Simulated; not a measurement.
A set of 12 reactions (hydrogenolysis), with CCSD(T)/CBS values in kJ/mol:

```tsv
reaction	ΔE
`[SeH][Si]([SeH])([SeH])[SeH]` + H₂ → `[SeH][SiH]([SeH])[SeH]` + H₂Se	48.4
`[Li][Br]` + H₂ → `[LiH]` + HBr	253.0
`NC[SiH](N)F` + H₂ → `NC[SiH2]N` + H–F	142.0
`OCC(F)[SiH3]` + H₂ → `CC(F)[SiH3]` + H₂O	-104.4
`C=C[SiH](O)I` + H₂ → `C=C[SiH2]I` + H₂O	78.5
`CC([SiH3])I` + H₂ → `[SiH3]CI` + CH₄	-65.6
`[AlH2][NH][SiH2]Br` + H₂ → `[AlH2][NH][SiH3]` + HBr	91.3
`NC(S)CC=O` + H₂ → `NCCC=O` + H₂S	-61.3
`CO[Si](O)(O)O` + H₂ → `CO[SiH](O)O` + H₂O	90.6
`N[SiH2]NCO` + H₂ → `CN[SiH2]N` + H₂O	-77.9
`NC(S)CC=O` + H₂ → `CC=O` + `NCS`	-48.4
`OB([SiH3])CI` + H₂ → `CB(O)[SiH3]` + HI	-49.9
```

Calculated with an electronic-structure code (gas phase, PBE0-D4/def2-TZVP geometries, no zero-point term in ΔE). CCSD(T)/CBS adds triple-zeta CCSD(T) − MP2 to the extrapolated MP2 energy (def2 sets, frozen cores). This one scheme is used for every species. DFT in def2-TZVPP. B3LYP here is the variant with VWN-RPA as its local correlation; programs differ in this. def2 core potentials past Kr. For Br, I, Li, Se outer-core shells are correlated without core-valence functions, which leaves a few kJ/mol of doubt a bond. Scalar relativity is left out up to krypton. One conformer a species, not always the lowest.

(1) Give the mean, mean absolute and largest difference (level minus CCSD(T)/CBS, kJ/mol) for: r2SCAN-D4, PBE0-D4, B3LYP-D4, ωB97M-V, PBE, PBE0, B3LYP, HF/def2-TZVPP, MP2/def2-TZVPP, SCS-MP2/def2-TZVPP, CCSD/def2-TZVPP, CCSD(T)/def2-TZVPP, HF/def2-QZVPP, MP2/def2-QZVPP. (Best estimate.)

The largest T1 diagnostic in the set is 0.014, for `CC=O` (customary mark 0.02).

CCSD(T)/CBS is a level of theory with its own doubt, and the functionals carry their triple-zeta basis error, so these figures describe this set and don't rank the functionals.

Answers

(1) Computed: 
| level | mean | mean absolute | largest |
| --- | --- | --- | --- |
| r2SCAN-D4 | 3.1 | 5.0 | 9.6 |
| PBE0-D4 | -2.5 | 4.1 | -9.1 |
| B3LYP-D4 | -0.6 | 4.7 | -7.6 |
| ωB97M-V | -1.1 | 5.4 | -11.4 |
| PBE | -5.5 | 7.8 | -13.3 |
| PBE0 | -7.6 | 8.2 | -17.2 |
| B3LYP | -10.2 | 11.2 | -22.5 |
| HF/def2-TZVPP | -17.4 | 17.6 | -39.7 |
| MP2/def2-TZVPP | 4.5 | 4.5 | 9.6 |
| SCS-MP2/def2-TZVPP | -0.5 | 2.3 | -4.6 |
| CCSD/def2-TZVPP | -6.9 | 7.0 | -14.8 |
| CCSD(T)/def2-TZVPP | -2.5 | 3.9 | -10.1 |
| HF/def2-QZVPP | -17.7 | 18.1 | -40.8 |
| MP2/def2-QZVPP | 5.8 | 6.1 | 13.3 |

Wall times of runs on species here (2 to 13 atoms): PBE0-D4/def2-TZVPP single point (32 runs), 0.05 to 8 s each on 2 to 4 threads, plus one NVIDIA H100 GPU for 2 of the runs; r2SCAN-D4/def2-TZVPP single point (32 runs), 0.2 to 8.5 s each on 2 to 4 threads, plus one NVIDIA H100 GPU for 2 of the runs; MP2/def2-QZVPP single point (21 runs), 3.7 to 45 s each on 2 to 4 threads, plus one NVIDIA H100 GPU for 3 of the runs; PBE0-D4/def2-TZVP vibrational analysis (25 runs), 0.15 s to 3.4 min each on 2 to 4 threads, plus one NVIDIA H100 GPU for one of the runs. They ran on various AMD EPYC, Arm Neoverse and Intel Xeon processors (where recorded). Some hosts and some GPUs were shared, and the program was a development build.
